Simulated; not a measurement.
Results of a calculation; reference values are marked as such.
Species: Cm2+. Configuration: [Xe] 4f14 5d10 5f8 6s1.75 6p6 7p0.25 (fractional occupations, a model configuration).

Level of theory: Dirac Kohn-Sham, BLYP, spin-unpolarised, spherical densities, finite nucleus; open shells fill j = l - 1/2 first; Fermi nuclear charge, rms radius 5.8153 fm (a radial shooting solver on a logarithmic mesh with Libxc functionals).

Energy parts (Ry):
| part | energy |
|---|---|
| total | -62679.5332 |
| kinetic | 78522.7880 |
| electron-nucleus | -163306.3492 |
| Hartree | 23142.7505 |
| exchange-correlation | -1038.7225 |

Orbitals (lengths in bohr, moments of r in powers of bohr; r(max) is where P^2 peaks; r(90%) holds 90 % of the orbital's charge):
| orbital | occ. | eigenvalue (Ry) | r(max) | <r^4> | r(90%) |
|---|---|---|---|---|---|
| 1s1/2 | 2 | -9435.921 | 0.007511 | 1.560e-07 | 0.0238 |
| 2s1/2 | 2 | -1792.237 | 0.04546 | 0.00002069 | 0.0840 |
| 2p1/2 | 2 | -1733.107 | 0.03201 | 0.00001164 | 0.0724 |
| 2p3/2 | 4 | -1384.706 | 0.04148 | 0.00002368 | 0.0867 |
| 3s1/2 | 2 | -459.2891 | 0.1286 | 0.0007343 | 0.204 |
| 3p1/2 | 2 | -431.8076 | 0.1186 | 0.0006161 | 0.196 |
| 3p3/2 | 4 | -350.6397 | 0.1373 | 0.001032 | 0.223 |
| 3d3/2 | 4 | -306.8952 | 0.1052 | 0.0006459 | 0.199 |
| 3d5/2 | 6 | -290.8319 | 0.1101 | 0.0007467 | 0.206 |
| 4s1/2 | 2 | -120.5999 | 0.2856 | 0.01458 | 0.428 |
| 4p1/2 | 2 | -107.9480 | 0.2809 | 0.01465 | 0.429 |
| 4p3/2 | 4 | -86.33289 | 0.3167 | 0.02328 | 0.482 |
| 4d3/2 | 4 | -66.16145 | 0.3038 | 0.02380 | 0.486 |
| 4d5/2 | 6 | -62.24464 | 0.3139 | 0.02697 | 0.502 |
| 4f5/2 | 6 | -35.67942 | 0.2642 | 0.02670 | 0.501 |
| 4f7/2 | 8 | -34.62208 | 0.2686 | 0.02834 | 0.509 |
| 5s1/2 | 2 | -28.01932 | 0.5866 | 0.2493 | 0.867 |
| 5p1/2 | 2 | -22.92838 | 0.6006 | 0.2930 | 0.904 |
| 5p3/2 | 4 | -17.54847 | 0.6733 | 0.4717 | 1.02 |
| 5d3/2 | 4 | -10.06640 | 0.7196 | 0.7643 | 1.15 |
| 5d5/2 | 6 | -9.26610 | 0.7430 | 0.8812 | 1.19 |
| 5f5/2 | 6 | -1.35697 | 0.9187 | 8.375 | 2.03 |
| 5f7/2 | 2 | -1.25982 | 0.9381 | 9.958 | 2.11 |
| 6s1/2 | 1.75 | -4.93579 | 1.241 | 6.139 | 1.93 |
| 6p1/2 | 2 | -3.44832 | 1.349 | 9.988 | 2.19 |
| 6p3/2 | 4 | -2.60252 | 1.557 | 18.80 | 2.57 |
| 6d3/2 | 0 | -1.05883 | 2.143 | 107.8 | 4.00 |
| 6d5/2 | 0 | -1.00535 | 2.252 | 128.6 | 4.18 |
| 7s1/2 | 0 | -1.15535 | 3.049 | 231.5 | 4.81 |
| 7p1/2 | 0.25 | -0.85750 | 3.590 | 457.3 | 5.71 |
| 7p3/2 | 0 | -0.74631 | 4.095 | 728.8 | 6.41 |

The highest occupied level is 7p1/2 at -11.667 eV. The configuration is held as typed, so some empty levels lie below it. The density falls to 0.001 e/bohr^3 at r = 3.87 bohr. The electron density at the nucleus is 8.673e+06 e/bohr^3.

Timing: the calculation behind this needed 0.21 s (wall time) on one thread (processor not recorded).
